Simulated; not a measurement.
Relaxation of ZrCp2MeH (C₁₁H₁₄Zr) with RKS r2SCAN-D4/def2-SVP.

```sh
$ dft run in.yaml --threads 4 --pin off --events-out ev --progress --plain --max-ram 6963MiB
```

```yaml
crystal:
  periodic: [false, false, false]
  atoms:
    - {symbol: Zr, position_ang: [0.515730, -0.260690, 0.000480]}
    - {symbol: C, position_ang: [0.344270, 0.454480, 2.445210]}
    - {symbol: C, position_ang: [0.323520, -0.949430, 2.516600]}
    - {symbol: C, position_ang: [-0.852270, -1.405570, 1.883380]}
    - {symbol: C, position_ang: [-1.577980, -0.277750, 1.451790]}
    - {symbol: C, position_ang: [-0.828260, 0.876730, 1.770520]}
    - {symbol: H, position_ang: [1.060370, 1.102890, 2.936120]}
    - {symbol: H, position_ang: [1.043170, -1.568660, 3.037230]}
    - {symbol: H, position_ang: [-1.204760, -2.431280, 1.866540]}
    - {symbol: H, position_ang: [-2.597880, -0.287810, 1.085690]}
    - {symbol: H, position_ang: [-1.175880, 1.901690, 1.692710]}
    - {symbol: C, position_ang: [0.538410, -0.222560, -2.599740]}
    - {symbol: C, position_ang: [-0.177200, 0.904210, -2.142050]}
    - {symbol: C, position_ang: [-1.354030, 0.444450, -1.509670]}
    - {symbol: C, position_ang: [-1.355990, -0.968900, -1.570780]}
    - {symbol: C, position_ang: [-0.190610, -1.375060, -2.251050]}
    - {symbol: H, position_ang: [1.442770, -0.200760, -3.194990]}
    - {symbol: H, position_ang: [0.050380, 1.936870, -2.380050]}
    - {symbol: H, position_ang: [-2.184120, 1.070040, -1.200880]}
    - {symbol: H, position_ang: [-2.179850, -1.618440, -1.291950]}
    - {symbol: H, position_ang: [0.052950, -2.389940, -2.541740]}
    - {symbol: C, position_ang: [1.952120, 1.472130, -0.001730]}
    - {symbol: H, position_ang: [2.514670, 1.542670, -0.946760]}
    - {symbol: H, position_ang: [2.700760, 1.376450, 0.802260]}
    - {symbol: H, position_ang: [1.433070, 2.434330, 0.146100]}
    - {symbol: H, position_ang: [1.706640, -1.560110, -0.003240]}
basis:
  gaussian: {orbitals: def2-SVP}
hamiltonian: {xc: r2scan, dispersion: d4}
scf: {lower_state_search: "off"}
output: {orbitals: {seedname: orbitals}}
relax: {f_tol: 0.03, max_steps: 70}
```

It took 4.2 min on 4 threads of Arm Neoverse V2 on a shared host.

Positions (Å) and forces (eV/Å) at steps 1, 2, 3, 4, 5, 7, 10, 13, 14, 15, 16 of 28:

```xyz
26
step=1 energy=-12902.0710 eV
Zr    0.516   -0.261    0.000   -1.437    1.110    0.005
C     0.344    0.454    2.445    0.025    0.279    0.202
C     0.324   -0.949    2.517    0.431   -0.177   -0.024
C    -0.852   -1.406    1.883   -0.212   -0.143    0.059
C    -1.578   -0.278    1.452   -0.277    0.032    0.326
C    -0.828    0.877    1.771   -0.163    0.082    0.480
H     1.060    1.103    2.936    0.291    0.164   -0.122
H     1.043   -1.569    3.037    0.285   -0.188   -0.033
H    -1.205   -2.431    1.867    0.036   -0.257   -0.235
H    -2.598   -0.288    1.086   -0.108   -0.011   -0.391
H    -1.176    1.902    1.693    0.051    0.229   -0.293
C     0.538   -0.223   -2.600    0.203    0.140   -0.081
C    -0.177    0.904   -2.142   -0.125    0.174   -0.404
C    -1.354    0.444   -1.510   -0.164    0.176   -0.331
C    -1.356   -0.969   -1.571   -0.232   -0.138   -0.154
C    -0.191   -1.375   -2.251    0.120   -0.334   -0.021
H     1.443   -0.201   -3.195    0.365   -0.003    0.026
H     0.050    1.937   -2.380    0.208    0.248    0.210
H    -2.184    1.070   -1.201   -0.066    0.132    0.352
H    -2.180   -1.618   -1.292   -0.040   -0.129    0.311
H     0.053   -2.390   -2.542    0.175   -0.271    0.120
C     1.952    1.472   -0.002   -0.025    0.018   -0.075
H     2.515    1.543   -0.947   -0.033   -0.009   -0.132
H     2.701    1.376    0.802   -0.028   -0.064    0.181
H     1.433    2.434    0.146    0.024    0.123    0.013
H     1.707   -1.560   -0.003    0.695   -1.183    0.012
26
step=2 energy=-12902.4012 eV
Zr    0.373   -0.195    0.001    0.618   -0.712    0.018
C     0.341    0.467    2.486    0.289    0.259   -0.074
C     0.353   -0.948    2.506    0.160   -0.152   -0.040
C    -0.860   -1.401    1.922    0.012   -0.366   -0.153
C    -1.618   -0.267    1.544   -0.414   -0.106   -0.277
C    -0.871    0.891    1.873    0.067    0.425   -0.047
H     1.139    1.119    2.864   -0.202   -0.106   -0.099
H     1.142   -1.583    2.923   -0.117    0.108   -0.144
H    -1.150   -2.451    1.783    0.059    0.243    0.013
H    -2.592   -0.289    1.037    0.185    0.030    0.224
H    -1.160    1.930    1.673    0.001   -0.191    0.123
C     0.553   -0.216   -2.617    0.234    0.138    0.045
C    -0.201    0.917   -2.220    0.295    0.344   -0.047
C    -1.391    0.458   -1.603   -0.304    0.335    0.243
C    -1.376   -0.963   -1.632   -0.194   -0.388    0.245
C    -0.176   -1.377   -2.262    0.126   -0.349    0.112
H     1.533   -0.202   -3.107   -0.146    0.016    0.126
H     0.105    1.964   -2.339   -0.100   -0.234   -0.006
H    -2.174    1.089   -1.166    0.090   -0.114   -0.192
H    -2.147   -1.632   -1.227    0.131    0.169   -0.133
H     0.135   -2.412   -2.442   -0.049    0.215    0.075
C     1.897    1.487   -0.008   -0.066   -0.044    0.012
H     2.473    1.518   -0.950   -0.067   -0.014    0.002
H     2.624    1.328    0.814   -0.095   -0.005   -0.018
H     1.452    2.491    0.140    0.047   -0.020    0.010
H     1.593   -1.724    0.006   -0.561    0.517   -0.016
26
step=3 energy=-12902.5145 eV
Zr    0.384   -0.211    0.002   -0.166    0.002   -0.033
C     0.365    0.474    2.435    0.015    0.084    0.046
C     0.384   -0.942    2.440    0.082   -0.059    0.017
C    -0.840   -1.398    1.879   -0.037   -0.091    0.003
C    -1.618   -0.264    1.539   -0.136   -0.056   -0.026
C    -0.868    0.897    1.864    0.042    0.148    0.040
H     1.159    1.126    2.803   -0.051   -0.005   -0.028
H     1.191   -1.575    2.814   -0.039    0.024   -0.056
H    -1.127   -2.443    1.737    0.022    0.045   -0.017
H    -2.616   -0.282    1.093    0.092    0.014    0.050
H    -1.184    1.933    1.715    0.022   -0.087    0.021
C     0.586   -0.213   -2.554    0.020    0.088    0.017
C    -0.185    0.921   -2.194    0.060    0.074   -0.075
C    -1.388    0.462   -1.598   -0.112    0.154    0.012
C    -1.365   -0.962   -1.608   -0.033   -0.149    0.020
C    -0.144   -1.376   -2.200    0.006   -0.189   -0.010
H     1.576   -0.198   -3.015   -0.010    0.009    0.049
H     0.105    1.964   -2.336   -0.016   -0.052    0.019
H    -2.200    1.093   -1.224    0.072   -0.064   -0.049
H    -2.148   -1.625   -1.233    0.038    0.047   -0.018
H     0.178   -2.407   -2.356   -0.018    0.061    0.020
C     1.869    1.486   -0.006    0.089    0.041   -0.019
H     2.439    1.505   -0.952   -0.009    0.021   -0.002
H     2.589    1.304    0.814    0.008    0.021    0.007
H     1.451    2.499    0.148    0.031   -0.048    0.011
H     1.406   -1.767   -0.007    0.028   -0.034    0.001
26
step=4 energy=-12902.5253 eV
Zr    0.362   -0.199    0.002   -0.064    0.022    0.011
C     0.362    0.481    2.439    0.020    0.007   -0.024
C     0.391   -0.937    2.426    0.029   -0.017    0.022
C    -0.840   -1.395    1.879   -0.004   -0.010    0.000
C    -1.628   -0.260    1.561   -0.026   -0.043   -0.022
C    -0.879    0.902    1.885    0.024    0.034    0.041
H     1.156    1.134    2.800   -0.009    0.012   -0.012
H     1.211   -1.569    2.769   -0.032    0.014   -0.013
H    -1.119   -2.438    1.720    0.002    0.011    0.001
H    -2.630   -0.278    1.129    0.018    0.010    0.007
H    -1.202    1.936    1.751    0.001   -0.025    0.013
C     0.596   -0.216   -2.538   -0.007    0.044   -0.010
C    -0.188    0.919   -2.207    0.030   -0.024   -0.012
C    -1.399    0.458   -1.626   -0.031    0.050   -0.005
C    -1.367   -0.968   -1.620    0.010   -0.052   -0.032
C    -0.136   -1.381   -2.192    0.006   -0.058    0.031
H     1.600   -0.198   -2.966   -0.025    0.005    0.013
H     0.101    1.960   -2.348   -0.004   -0.003    0.006
H    -2.220    1.087   -1.275    0.018   -0.026   -0.013
H    -2.153   -1.629   -1.251   -0.003    0.015   -0.004
H     0.196   -2.410   -2.329   -0.008    0.023    0.003
C     1.881    1.477   -0.007    0.090    0.054   -0.066
H     2.403    1.540   -0.981   -0.024    0.020    0.100
H     2.643    1.257    0.769   -0.057    0.005   -0.032
H     1.478    2.484    0.218    0.040   -0.066   -0.005
H     1.383   -1.757   -0.006    0.007   -0.004    0.003
26
step=5 energy=-12902.5246 eV rejected
Zr    0.345   -0.169   -0.005    0.029   -0.069    0.035
C     0.370    0.490    2.430   -0.100   -0.031    0.131
C     0.393   -0.928    2.426    0.018   -0.033   -0.107
C    -0.837   -1.388    1.875    0.049    0.007    0.030
C    -1.626   -0.255    1.558   -0.037    0.069    0.130
C    -0.884    0.907    1.905    0.001    0.030   -0.177
H     1.162    1.151    2.780    0.004   -0.021    0.029
H     1.209   -1.563    2.772    0.009    0.010   -0.037
H    -1.114   -2.430    1.714    0.016   -0.003   -0.003
H    -2.627   -0.269    1.125   -0.007   -0.006    0.021
H    -1.216    1.940    1.786    0.004    0.017   -0.020
C     0.589   -0.219   -2.541    0.086   -0.039   -0.005
C    -0.207    0.909   -2.227   -0.032    0.024   -0.020
C    -1.418    0.442   -1.651   -0.032   -0.024    0.004
C    -1.372   -0.985   -1.635    0.004    0.024    0.055
C    -0.129   -1.393   -2.184   -0.032    0.063   -0.030
H     1.595   -0.190   -2.961    0.009   -0.011    0.002
H     0.070    1.952   -2.380    0.015    0.020    0.009
H    -2.246    1.063   -1.308   -0.014   -0.004   -0.020
H    -2.158   -1.645   -1.266    0.007   -0.012    0.006
H     0.214   -2.418   -2.312    0.006    0.006    0.005
C     1.901    1.477    0.006   -0.087    0.003   -0.111
H     2.395    1.606   -0.972    0.025   -0.013    0.008
H     2.670    1.158    0.735    0.045   -0.017    0.037
H     1.552    2.474    0.329   -0.003    0.019    0.035
H     1.370   -1.719    0.000    0.017   -0.010   -0.009
26
step=7 energy=-12902.5298 eV
Zr    0.341   -0.176   -0.005    0.022   -0.002    0.032
C     0.366    0.493    2.433   -0.016   -0.007    0.012
C     0.396   -0.926    2.417    0.000    0.002   -0.011
C    -0.839   -1.384    1.880    0.003    0.003   -0.007
C    -1.633   -0.251    1.572   -0.002    0.018    0.019
C    -0.884    0.912    1.899   -0.012    0.006   -0.025
H     1.160    1.152    2.784    0.004   -0.013    0.003
H     1.218   -1.559    2.749    0.006    0.001   -0.002
H    -1.116   -2.427    1.719    0.003    0.000    0.002
H    -2.638   -0.267    1.149    0.003   -0.004    0.004
H    -1.215    1.945    1.778    0.004    0.000   -0.003
C     0.594   -0.216   -2.537    0.020   -0.017   -0.002
C    -0.206    0.911   -2.226   -0.021    0.013   -0.002
C    -1.419    0.441   -1.655    0.002   -0.013    0.001
C    -1.369   -0.985   -1.636   -0.005    0.011    0.010
C    -0.125   -1.390   -2.186   -0.010    0.029   -0.009
H     1.604   -0.187   -2.950    0.005   -0.004   -0.002
H     0.072    1.955   -2.372    0.001   -0.002    0.002
H    -2.253    1.060   -1.321   -0.001   -0.003   -0.003
H    -2.155   -1.648   -1.270    0.007   -0.003   -0.001
H     0.221   -2.415   -2.311    0.003    0.001    0.001
C     1.896    1.471    0.002   -0.018    0.054   -0.002
H     2.386    1.609   -0.978    0.010   -0.007    0.028
H     2.673    1.142    0.724   -0.035    0.004   -0.035
H     1.552    2.467    0.343    0.024   -0.062   -0.011
H     1.372   -1.725   -0.004    0.003   -0.006    0.001
26
step=10 energy=-12902.5311 eV
Zr    0.340   -0.171   -0.005    0.008    0.007   -0.018
C     0.369    0.494    2.433   -0.003    0.007   -0.008
C     0.388   -0.924    2.411    0.002   -0.010    0.011
C    -0.852   -1.370    1.875   -0.007   -0.005   -0.002
C    -1.636   -0.228    1.573    0.009    0.005   -0.011
C    -0.876    0.927    1.900    0.001   -0.011    0.018
H     1.171    1.143    2.785    0.004    0.000   -0.003
H     1.206   -1.565    2.740   -0.005    0.005    0.002
H    -1.137   -2.410    1.711   -0.002    0.003    0.000
H    -2.643   -0.235    1.152    0.000   -0.001   -0.002
H    -1.197    1.963    1.780    0.004    0.001    0.000
C     0.597   -0.212   -2.537   -0.006    0.005   -0.001
C    -0.221    0.905   -2.231   -0.004   -0.004    0.010
C    -1.427    0.420   -1.660    0.005    0.002   -0.007
C    -1.358   -1.005   -1.635   -0.002    0.001    0.003
C    -0.109   -1.394   -2.184    0.013   -0.018    0.006
H     1.606   -0.173   -2.949   -0.008    0.002    0.002
H     0.044    1.952   -2.381   -0.001   -0.001    0.002
H    -2.271    1.029   -1.330    0.005    0.000   -0.001
H    -2.134   -1.678   -1.267    0.002   -0.003   -0.002
H     0.251   -2.415   -2.304   -0.004    0.007   -0.003
C     1.884    1.479   -0.002    0.033    0.052    0.086
H     2.349    1.676   -0.983   -0.012    0.001    0.026
H     2.670    1.049    0.661   -0.061    0.038   -0.059
H     1.602    2.453    0.444    0.036   -0.092   -0.050
H     1.386   -1.712    0.003   -0.008    0.008    0.005
26
step=13 energy=-12902.5200 eV rejected
Zr    0.333   -0.145   -0.003    0.022   -0.021    0.005
C     0.402    0.462    2.452   -0.021   -0.046   -0.028
C     0.339   -0.957    2.399   -0.070    0.034   -0.029
C    -0.924   -1.318    1.845    0.059    0.067    0.021
C    -1.641   -0.123    1.570    0.042   -0.011    0.012
C    -0.818    0.980    1.930    0.027   -0.040    0.019
H     1.246    1.050    2.816   -0.067   -0.021   -0.029
H     1.117   -1.649    2.723   -0.044    0.023   -0.021
H    -1.271   -2.337    1.658    0.013    0.057    0.008
H    -2.647   -0.064    1.147    0.048    0.013    0.023
H    -1.073    2.038    1.827    0.008   -0.064    0.014
C     0.606   -0.193   -2.529   -0.061    0.037    0.019
C    -0.280    0.880   -2.240    0.058   -0.079   -0.005
C    -1.460    0.329   -1.673    0.010   -0.042    0.002
C    -1.308   -1.091   -1.634    0.051    0.024   -0.018
C    -0.033   -1.412   -2.172   -0.037    0.045    0.012
H     1.614   -0.099   -2.938   -0.029    0.005    0.012
H    -0.076    1.941   -2.395   -0.008   -0.047    0.003
H    -2.338    0.894   -1.353    0.024   -0.027   -0.017
H    -2.045   -1.808   -1.265    0.017    0.043   -0.008
H     0.384   -2.412   -2.287   -0.013    0.038    0.012
C     1.848    1.521   -0.017    0.322    0.230    0.404
H     2.224    1.847   -1.009   -0.052   -0.058    0.260
H     2.668    0.898    0.470   -0.408    0.341   -0.279
H     1.717    2.426    0.634    0.110   -0.506   -0.389
H     1.414   -1.658    0.043   -0.001    0.005   -0.005
26
step=14 energy=-12902.5338 eV
Zr    0.337   -0.154   -0.004   -0.009   -0.010   -0.026
C     0.396    0.466    2.448   -0.014   -0.023   -0.021
C     0.352   -0.953    2.401   -0.036    0.014   -0.017
C    -0.905   -1.333    1.852    0.034    0.040    0.009
C    -1.638   -0.151    1.571    0.022   -0.004    0.006
C    -0.830    0.964    1.924    0.013   -0.025    0.022
H     1.230    1.069    2.809   -0.029   -0.006   -0.014
H     1.140   -1.633    2.725   -0.020    0.007   -0.008
H    -1.237   -2.357    1.670    0.004    0.025    0.003
H    -2.644   -0.107    1.150    0.022    0.009    0.009
H    -1.101    2.017    1.819    0.004   -0.027    0.006
C     0.603   -0.199   -2.531   -0.035    0.018    0.003
C    -0.262    0.886   -2.236    0.033   -0.039   -0.002
C    -1.450    0.355   -1.668    0.003   -0.018    0.006
C    -1.322   -1.066   -1.633    0.028    0.006   -0.010
C    -0.055   -1.408   -2.175   -0.021    0.026    0.007
H     1.612   -0.121   -2.941   -0.008    0.003    0.005
H    -0.040    1.943   -2.390   -0.002   -0.016    0.001
H    -2.317    0.933   -1.345    0.005   -0.011   -0.007
H    -2.070   -1.770   -1.265    0.003    0.017   -0.001
H     0.345   -2.414   -2.292   -0.002    0.011    0.006
C     1.855    1.512   -0.012    0.070    0.023    0.069
H     2.273    1.780   -0.998   -0.017   -0.006    0.026
H     2.658    0.971    0.549   -0.069    0.052   -0.056
H     1.665    2.446    0.547    0.012   -0.067   -0.031
H     1.407   -1.675    0.023    0.009    0.000    0.014
26
step=15 energy=-12902.5336 eV rejected
Zr    0.335   -0.148   -0.006    0.003   -0.003    0.092
C     0.412    0.450    2.450   -0.033   -0.053   -0.019
C     0.336   -0.967    2.390   -0.051    0.040   -0.014
C    -0.931   -1.312    1.839    0.049    0.051    0.000
C    -1.638   -0.109    1.571    0.044    0.002    0.008
C    -0.803    0.983    1.936    0.016   -0.051    0.013
H     1.262    1.030    2.816   -0.048   -0.021   -0.023
H     1.107   -1.669    2.708   -0.034    0.019   -0.013
H    -1.289   -2.327    1.647    0.010    0.043    0.008
H    -2.644   -0.038    1.153    0.041    0.008    0.018
H    -1.050    2.043    1.843    0.010   -0.050    0.005
C     0.606   -0.200   -2.532   -0.034    0.020    0.015
C    -0.279    0.872   -2.244    0.037   -0.045   -0.009
C    -1.459    0.323   -1.676    0.007   -0.036    0.004
C    -1.306   -1.096   -1.633    0.033    0.018   -0.028
C    -0.032   -1.418   -2.171   -0.029    0.037    0.011
H     1.614   -0.105   -2.940   -0.013    0.001    0.003
H    -0.076    1.932   -2.402   -0.005   -0.028    0.001
H    -2.337    0.887   -1.359    0.014   -0.018   -0.008
H    -2.042   -1.812   -1.262    0.008    0.027   -0.006
H     0.387   -2.418   -2.281   -0.005    0.017    0.006
C     1.838    1.529   -0.006    0.148    0.111    0.080
H     2.210    1.854   -0.996   -0.021   -0.025    0.131
H     2.664    0.940    0.481   -0.182    0.123   -0.117
H     1.688    2.429    0.626    0.041   -0.192   -0.142
H     1.428   -1.653    0.047   -0.005    0.004   -0.016
26
step=16 energy=-12902.5356 eV
Zr    0.336   -0.151   -0.002    0.000   -0.004   -0.022
C     0.403    0.455    2.451   -0.011   -0.016   -0.006
C     0.343   -0.963    2.396   -0.024    0.007   -0.014
C    -0.918   -1.325    1.845    0.024    0.023    0.012
C    -1.638   -0.133    1.573    0.014    0.004    0.005
C    -0.818    0.970    1.934    0.012   -0.018    0.004
H     1.243    1.047    2.815   -0.014   -0.001   -0.006
H     1.123   -1.654    2.716   -0.011    0.001   -0.004
H    -1.262   -2.343    1.656    0.000    0.011    0.001
H    -2.643   -0.075    1.153    0.010    0.007    0.006
H    -1.078    2.026    1.837    0.003   -0.013    0.003
C     0.607   -0.202   -2.530   -0.021    0.007    0.010
C    -0.265    0.879   -2.239    0.016   -0.023   -0.009
C    -1.451    0.343   -1.672    0.002   -0.010    0.006
C    -1.315   -1.078   -1.632    0.022    0.000   -0.002
C    -0.045   -1.412   -2.170   -0.013    0.014    0.003
H     1.615   -0.118   -2.938   -0.001    0.001    0.002
H    -0.050    1.936   -2.396   -0.002   -0.009    0.000
H    -2.323    0.915   -1.353    0.002   -0.006   -0.003
H    -2.059   -1.784   -1.262   -0.001    0.010   -0.001
H     0.362   -2.416   -2.282    0.000    0.002    0.002
C     1.845    1.523   -0.016    0.031    0.027    0.029
H     2.242    1.816   -1.003   -0.016   -0.007    0.030
H     2.658    0.967    0.512   -0.034    0.022   -0.025
H     1.668    2.440    0.572    0.009   -0.036   -0.019
H     1.418   -1.664    0.037    0.002    0.006   -0.001
```

In the def2 sets Zr takes a core potential; there is no spin–orbit coupling. The relaxation made no stability test and no search for a lower SCF solution.
